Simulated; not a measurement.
A set of 12 reactions (group exchange), with CCSD(T)/CBS values in kJ/mol:

| reaction | ΔE |
| --- | --- |
| `CO[SiH](C)F` + `CCCCC` → `CCC(C)CC` + `CO[SiH2]F` | 53.1 |
| `[CH3][Al]([CH3])[C]#N` + `BO[SiH2]F` → `BO[SiH](C)F` + `[CH3][AlH][C]#N` | -6.8 |
| `C[O][GeH2][SeH]` + `O[SiH]1CN1` → `O[Si]1([SeH])CN1` + `C[O][GeH3]` | 10.9 |
| `[CH3][Al]([CH3])[C]#N` + `[BH2][GeH2][CH3]` → `[BH2][GeH]([CH3])[CH3]` + `[CH3][AlH][C]#N` | 20.6 |
| `[OH][GeH]([F])[SiH3]` + `C[CH2][SbH2]` → `C[CH2][SbH][SiH3]` + `[OH][GeH2][F]` | -21.5 |
| `CN(C)B(O)Br` + CH₄ → `CB(O)Br` + `CNC` | 114.6 |
| `CO[Si](N)(O)O` + `[SiH3]CI` → `CC([SiH3])I` + `N[Si](O)(O)O` | -59.7 |
| `[OH][Ge]([Cl])([Cl])[Cl]` + `C=C(N)C#N` → `N#[C][Ge]([Cl])([Cl])[Cl]` + `C=C(N)O` | 76.2 |
| `[CH3][Cd][O]C(C)(C)C` + `CC(C)(C)N` → `[CH3][Cd][NH2]` + `CC(C)(C)OC(C)(C)C` | 51.5 |
| `[OH][AlH][SbH][Cl]` + `C=S` → `[OH][AlH][CH]=S` + `[Cl][SbH2]` | 53.2 |
| `[SiH3][SiH](S)[AsH2]` + `CCO` → `[SiH3][SiH2]S` + `OCC[AsH2]` | 73.2 |
| `C#CCCN` + `N[SiH3]` → `NCC[SiH2]N` + `C#C` | -14.7 |

Computed with an electronic-structure code on PBE0-D4/def2-TZVP structures; ΔE is electronic, products minus reactants. CCSD(T)/CBS adds triple-zeta CCSD(T) − MP2 to the extrapolated MP2 energy (def2 sets, frozen cores). This one scheme is used for every species. Functionals use def2-TZVPP. B3LYP here is the variant with VWN-RPA as its local correlation; programs differ in this. def2 core potentials past Kr. For As, Br, Cd, Ge, I, Sb, Se outer-core shells are correlated without core-valence functions, which leaves a few kJ/mol of doubt a bond. Scalar relativity is left out up to krypton. One conformer a species, not always the lowest.

**Question.** Give the mean, mean absolute and largest difference (level minus CCSD(T)/CBS, kJ/mol) for: PBE-D4, PBE0-D4, ωB97X-V, ωB97M-V, B2PLYP, r2SCAN, B3LYP, MP2/def2-TZVPP, CCSD/def2-TZVPP, CCSD(T)/def2-TZVPP, HF/def2-QZVPP, MP2/def2-QZVPP, HF/CBS(def2), CCSD/CBS(def2). (An estimate is asked.)

**Answer.** The program gave:
```csv
level,mean,mean absolute,largest
PBE-D4,2.6,3.8,8.2
PBE0-D4,2.0,3.7,7.6
ωB97X-V,0.0,3.8,9.3
ωB97M-V,-0.3,3.4,-7.2
B2PLYP,2.2,3.5,7.7
r2SCAN,2.9,4.1,9.0
B3LYP,3.9,6.0,13.9
MP2/def2-TZVPP,-1.0,2.6,-5.6
CCSD/def2-TZVPP,-0.6,3.2,-6.1
CCSD(T)/def2-TZVPP,-0.8,2.4,-4.9
HF/def2-QZVPP,2.5,8.3,21.5
MP2/def2-QZVPP,-0.5,2.7,-7.0
HF/CBS(def2),2.5,8.3,21.6
CCSD/CBS(def2),0.2,1.2,2.4
```

The largest T1 diagnostic in the set is 0.016, for `C=S` (customary mark 0.02).

CCSD(T)/CBS is a level of theory with its own doubt, and the functionals carry their triple-zeta basis error, so these figures describe this set and don't rank the functionals.

Wall times of runs on species here (4 to 27 atoms): PBE-D4/def2-TZVPP single point (46 runs), 0.3 to 15 s each on 2 to 5 threads, plus one NVIDIA H100 GPU for 6 of the runs; B97M-V/def2-TZVPP single point (35 runs), 0.85 to 15 s each on 2 to 5 threads, plus one NVIDIA H100 GPU for 3 of the runs; MP2/def2-QZVPP single point (39 runs), 3.4 to 42 s each on 2 to 5 threads, plus one NVIDIA H100 GPU for 7 of the runs; PBE0-D4/def2-TZVP vibrational analysis (32 runs), 1.7 s to 5.1 min each on 2 to 4 threads. They ran on various AMD EPYC, Arm Neoverse and Intel Xeon processors (where recorded). Some hosts and some GPUs were shared, so the times are rough. The program was a development build.
